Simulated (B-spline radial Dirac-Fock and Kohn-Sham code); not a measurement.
**How core holes in Rn²⁺ decay**

System: the Rn²⁺ ion, configuration [Xe] 4f14 5d10 6s2 6p4, inside a Watson sphere of charge -2 and radius 2.4 Å (a model of the Madelung potential; inside it an electron's potential energy is raised by 12.0 eV).

Model: one-electron (LDA, Dirac) transition rates at Dirac-Fock energies. Program: a radial B-spline solver.

Partial widths are in eV. Coster-Kronig decay leaves a hole in the same principal shell; its rates are the weakest part of the model, often 1.5 to 2.5 times too large and more for N holes. Holes without an open Auger channel, or with an unreliable SCF state, are not listed.

| hole | radiative | Auger | Coster-Kronig | total | fluorescence yield | lifetime (fs) |
| --- | --- | --- | --- | --- | --- | --- |
| K (1s) | 69.1 | 1.85 | 0 | 71.0 | 0.974 | 0.00928 |
| L1 (2s) | 1.74 | 2.14 | 11.2 | 15.1 | 0.115 | 0.0437 |
| L2 (2p1/2) | 3.01 | 3.03 | 0.807 | 6.85 | 0.439 | 0.0961 |
| L3 (2p3/2) | 2.59 | 4.24 | 0 | 6.84 | 0.380 | 0.0963 |
| M1 (3s) | 0.0747 | 1.45 | 17.6 | 19.2 | 0.00390 | 0.0343 |
| M2 (3p1/2) | 0.0829 | 1.55 | 12.2 | 13.8 | 0.00599 | 0.0476 |
| M3 (3p3/2) | 0.0905 | 2.06 | 9.24 | 11.4 | 0.00794 | 0.0578 |
| M4 (3d3/2) | 0.114 | 2.80 | 0.185 | 3.09 | 0.0367 | 0.213 |
| M5 (3d5/2) | 0.106 | 2.97 | 0 | 3.07 | 0.0345 | 0.214 |
| N1 (4s) | 0.00355 | 0.314 | 13.3 | 13.6 | 0.000261 | 0.0483 |
| N2 (4p1/2) | 0.00491 | 0.333 | 12.9 | 13.2 | 0.000372 | 0.0499 |
| N3 (4p3/2) | 0.00339 | 0.370 | 9.12 | 9.49 | ? | ? |
| N4 (4d3/2) | 0.00277 | 0.485 | 6.12 | 6.61 | 0.000419 | 0.0995 |
| N5 (4d5/2) | 0.00225 | 0.553 | 5.64 | 6.19 | 0.000363 | 0.106 |
| N6 (4f5/2) | 4.94e-05 | 0.124 | 0 | 0.124 | 0.000398 | 5.29 |
| N7 (4f7/2) | 4.53e-05 | 0.121 | 0 | 0.121 | 0.000373 | 5.43 |

Question: What are the fluorescence yield and the lifetime of the N3 (4p3/2) hole?

Answer: The yield is the radiative width over the total, 0.000357, and the lifetime is ħ/Γ = 0.0693 fs.

Values without a named source are computed, but for edge energies of neutral atoms, which are taken from tables.
